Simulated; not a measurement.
Reactions of CH3ClGeO (`[Cl][GeH]1[CH2][O]1`).

Gas-phase electronic energies from the program, PBE0-D4/def2-TZVP geometries. CCSD(T)/CBS is the MP2 limit (def2-TZVPP, def2-QZVPP) plus CCSD(T) − MP2 in def2-TZVPP, frozen cores. This one scheme is used for every species, atoms too. Open shells (•) are unrestricted, without spin–orbit coupling. Spin–orbit coupling would lower the free atoms: a little for C, Cl, O; clearly for Ge. Elements past krypton have def2 core potentials. Bonds to Cd, Ga, Ge, I are less sure, by a few kJ/mol each and by 10 to 20 or more in all where they break to atoms, as the def2 sets lack core-valence functions. Scalar relativity is left out up to krypton. One conformer a species, not always the lowest.

```tsv
reaction	HF/CBS(def2) (kJ/mol)	CCSD/CBS(def2) (kJ/mol)	MP2/CBS(def2) (kJ/mol)	CCSD(T)/CBS(def2) (kJ/mol)
`[Cl][GeH]1[CH2][O]1` + `[SiH3]Cl` → `Cl[SiH2][GeH]1[CH2][O]1` + HCl	79	48	48	45
`[Cl][GeH]1[CH2][O]1` + `C=C[SiH2][SiH2]Cl` → `Cl[SiH2][GeH]1[CH2][O]1` + `C=C[SiH2]Cl`	-44	-54	-60	-54
`[Cl][GeH]1[CH2][O]1` + `CF` → `F[CH2][GeH]1[CH2][O]1` + HCl	117	96	99	95
`[Cl][GeH]1[CH2][O]1` + H–F → `[F][GeH]1[CH2][O]1` + HCl	8	20	27	22
`[Cl][GeH]1[CH2][O]1` → C• + Cl• + Ge• + 3 H• + O•	1545	2270	2389	2325
`[Cl][GeH]1[CH2][O]1` + BH₃ → `[BH2][GeH]1[CH2][O]1` + HCl	88	53	54	48
`[Cl][GeH]1[CH2][O]1` + `[OH][Cd][F]` → `[OH][GeH]1[CH2][O]1` + `[F][Cd][Cl]`	-96	-74	-67	-70
`[Cl][GeH]1[CH2][O]1` + `C=[N][GaH][CH3]` → `C=[N][GeH]1[CH2][O]1` + `[CH3][GaH][Cl]`	-52	-46	-45	-45
`[Cl][GeH]1[CH2][O]1` + `O[SiH2]S[SiH2][SiH3]` → `[SiH3][GeH]1[CH2][O]1` + `O[SiH2]S[SiH2]Cl`	-50	-59	-66	-59
`[Cl][GeH]1[CH2][O]1` + `FC[SiH2]CI` → `F[CH2][GeH]1[CH2][O]1` + `Cl[SiH2]CI`	-13	-20	-23	-20
```

Largest T1 diagnostic: 0.018, for `[BH2][GeH]1[CH2][O]1`.

Wall-clock times of runs on species here (2 to 13 atoms): PBE0-D4/def2-TZVPP single point (23 runs), 0.15 to 6.5 s each on 2 to 4 threads; CCSD(T)/def2-TZVPP single point (23 runs), 0.25 s to 16 min each on 2 to 4 threads, plus one NVIDIA H100 GPU for 2 of the runs. They ran on various AMD EPYC, Arm Neoverse and Intel Xeon processors (where recorded). Some hosts and some GPUs were shared, so the times are rough. The program was a development build.
